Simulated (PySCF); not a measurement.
## Spin-Hamiltonian simulation

Molecule: SMILES OB(O)C1C=C1, C$_{3}$H$_{5}$BO$_{2}$.

Geometry:
| atom | x (Å) | y (Å) | z (Å) |
| --- | --- | --- | --- |
| O1 | 1.265 | 0.795 | 1.115 |
| B2 | 1.069 | -0.119 | 0.117 |
| O3 | 2.149 | -0.729 | -0.436 |
| C4 | -0.375 | -0.465 | -0.391 |
| C5 | -1.549 | -0.342 | 0.572 |
| C6 | -1.463 | 0.597 | -0.311 |
| H7 | 0.424 | 1.154 | 1.423 |
| H8 | 2.971 | -0.427 | -0.032 |
| H9 | -0.458 | -1.213 | -1.196 |
| H10 | -2.063 | -0.820 | 1.402 |
| H11 | -1.849 | 1.503 | -0.772 |

[PySCF 2.14: structure optimised with PBE0-D3(BJ)/def2-SVP; J: B3LYP/pcJ-1 (spin–dipole term only in couplings to heteroatoms); PBE0/pcSseg-1 with gauge-including orbitals; rapidly exchanging positions averaged; no relativistic terms; no solvent model; single conformer]

Shifts are taken against calculated references (same method and geometry level): ¹H (31.27 ppm) vs TMS.

Shifts (ppm): H9 0.80, H10/H11 7.18.
Couplings (Hz): H9–H10, H9–H11: -1.8; H10–H11: 1.5.

The 3-spin Hamiltonian (Zeeman plus full scalar coupling among like nuclei) was diagonalised exactly; lines are Lorentzian, 0.7 Hz wide, and the maxima above 3 % are listed with the tallest set to 100.

Question: Give the ¹H peak list of this spin system at 90 MHz.

Answer: 
δ in ppm (height): 7.190 (99), 7.170 (100), 0.820 (26), 0.800 (50), 0.780 (26)

Question: And at 700 MHz?

Answer: 
Hz from δ = 0 (height): 5026.9 (100), 5025.1 (100), 561.8 (26), 560.0 (50), 558.2 (26)

Question: Among coupled protons with different shifts, which pair is furthest from first order, and how does the field change that?

Answer: H9 and H10: Δν/J is about 319.0 at 90 MHz (close to first order) and 2481.1 at 700 MHz (close to first order). J in Hz doesn't depend on the field, while Δν in Hz grows in proportion to it.

OH/NH shifts are gas-phase values; hydrogen bonding in solution moves them, usually downfield. Unscaled 3J(H,H) at this level run about 10 % above measured values.

Wall time of the runs with 11 atoms in the input: PBE0/pcSseg-1 NMR shielding, 9.8 s; B3LYP/pcJ-1 indirect spin-spin coupling, 21 s. They ran on one thread (processor not recorded). Each time covers all that its run computed.
